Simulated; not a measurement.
Cost and result for the atomization energy of C$_{2}$H$_{8}$GeS$_{2}$ (`[CH3][Ge]([CH3])([SH])[SH]`) (13 atoms, 12 bonds).

```xyz
13

C    -1.802   -0.100   -0.263
Ge    0.097   -0.161    0.156
C     1.150    1.180   -0.783
S     0.475    0.218    2.323
S     0.742   -2.232   -0.374
H    -1.956   -0.297   -1.326
H    -2.197    0.887   -0.019
H    -2.339   -0.850    0.318
H     2.205    1.072   -0.532
H     1.027    1.052   -1.859
H     0.818    2.180   -0.499
H    -0.200   -0.868    2.732
H     1.979   -2.080    0.125
```

Total charge 0; spin multiplicity 1. Correlated methods include outer-core shells of Ge, which these sets cover unevenly. Scalar relativity is left out up to krypton. Geometry: relaxed with PBE0-D4/def2-TZVP. It is one conformer, not always the lowest. Program: an electronic-structure code. All runs use 2 threads of an AMD EPYC 7R13 on a shared host and a share of an NVIDIA H100 80 GB. Times are those of one run each, without the atoms' runs, and a repeat can differ threefold. Electronic energies, without spin–orbit coupling; frozen cores. CCSD(T)/CBS adds CCSD(T) − MP2 in def2-TZVPP to the MP2 limit, and its time is that of the two runs behind it. T1 = 0.010. With those shells the extrapolation isn't a true limit. B3LYP takes the VWN-RPA correlation (the form of Gaussian; ORCA's B3LYP/G).

CCSD(T)/CBS is a level of theory with its own doubt, some kJ/mol a heavy atom from the limit and from the frozen cores, so smaller differences don't rank the functionals.

```
                             level  functions  wall time  atomization (kJ/mol)  difference from CCSD(T)/CBS  per bond
   PBE-D4/def2-TZVPP (with forces)        306      2.7 s                4511.9                         39.4       3.3
                PBE0-D4/def2-TZVPP        306      3.2 s                4468.9                         -3.6      -0.3
r2SCAN-D4/def2-TZVPP (with forces)        306      3.3 s                4481.2                          8.7       0.7
 B3LYP-D4/def2-TZVPP (with forces)        306      3.5 s                4443.8                        -28.7      -2.4
                ωB97X-V/def2-TZVPP        306      3.6 s                4485.0                         12.5       1.0
  ωB97M-V/def2-TZVPP (with forces)        306      5.5 s                4473.2                          0.7       0.1
                 B2PLYP/def2-TZVPP        306        6 s                4396.3                        -76.2      -6.3
                    MP2/def2-QZVPP        583        6 s                4460.3                        -12.2      -1.0
                CCSD(T)/def2-TZVPP        306       11 s                4373.1                        -99.4      -8.3
                 CCSD(T)/CBS(def2)          –       17 s                4472.5                          0.0       0.0
```

From PBE to PBE0 (25 % exact exchange), in def2-TZVPP and without D4, the atomization energy moves by −38.4 kJ/mol: exact exchange takes away binding that semilocal exchange gives to molecules. In def2-TZVPP, CCSD(T) changes the Hartree–Fock value by +1088.0 kJ/mol (the triples alone add +63.5 kJ/mol) and MP2 changes it by +1118.3 kJ/mol; breaking electron pairs costs correlation energy, which Hartree–Fock lacks. The D4 term adds +55.8 kJ/mol with B3LYP and +30.0 kJ/mol with PBE0; it sums over pairs of atoms, weighted by their polarisabilities, and B3LYP, whose exchange is more repulsive, gets the larger term.

For some Ge, Se and Sn compounds the MP2-based and the directly extrapolated limit differ by 10 to 25 kJ/mol.
